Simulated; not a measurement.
`C[CH](C)[AlH][SH]` and `C[CH](C)[Sn][F]` differ in one atom or group.

PBE0-D4/def2-TZVP geometries, multiplicity 1. Each molecule was computed in one conformer, which needn't be the lowest.

Elements past krypton have def2 core potentials.

```
                                                                                  property  `C[CH](C)[AlH][SH]`
                                            size of the dipole moment (PBE/def2-TZVPP) / D                 1.86
ideal-gas entropy at 298 K and 1 bar (rigid rotor, harmonic PBE0-D4/def2-TZVP) / J/(mol·K)                  376
                                                      HOMO–LUMO gap (PBE0/def2-TZVPP) / eV                 6.40
                                                        LUMO energy (PBE0/def2-TZVPP) / eV                -0.98
                                        size of the dipole moment (ωB97M-V/def2-TZVPP) / D                 1.87
                                                   HOMO–LUMO gap (ωB97M-V/def2-TZVPP) / eV                10.17
```

(1) What does the change do to each property? (Best estimate.)

## Answers

(1) The program gave:
```tsv
property	`C[CH](C)[Sn][F]`	shift
size of the dipole moment (PBE/def2-TZVPP) / D	2.54	0.68
ideal-gas entropy at 298 K and 1 bar (rigid rotor, harmonic PBE0-D4/def2-TZVP) / J/(mol·K)	373	-3
HOMO–LUMO gap (PBE0/def2-TZVPP) / eV	3.65	-2.75
LUMO energy (PBE0/def2-TZVPP) / eV	-2.52	-1.54
size of the dipole moment (ωB97M-V/def2-TZVPP) / D	2.72	0.85
HOMO–LUMO gap (ωB97M-V/def2-TZVPP) / eV	7.43	-2.74
```

With PBE0 the HOMO rises by 1.21 eV and the LUMO falls by 1.54 eV, so the gap narrows by about 2.75 eV. PBE moves the HOMO by 1.04 eV and ωB97M-V by 1.33 eV. The zero-point energy changes by -40.6 kJ/mol with -6 modes. Dipoles are sizes alone; their direction can turn. Modes under 60 cm⁻¹, often nearly free rotors, make the harmonic entropy too high.

Positive LUMOs are unbound, so they and the gaps depend on the basis.

Wall times of runs on species here (12 to 14 atoms): PBE0-D4/def2-TZVPP single point (2 runs), 3.3 to 4.7 s each; B97M-V/def2-TZVPP single point (2 runs), 12 to 15 s each; wB97M-V/def2-TZVPP single point (2 runs), 13 to 18 s each; PBE0-D4/def2-TZVP relaxation (2 runs), 32 to 34 s each; PBE0-D4/def2-TZVP vibrational analysis (2 runs), 3.4 to 4.6 min each. They ran on 4 threads of Arm Neoverse V1 or Arm Neoverse V2. The hosts were shared, so the times are rough. The program was a development build.
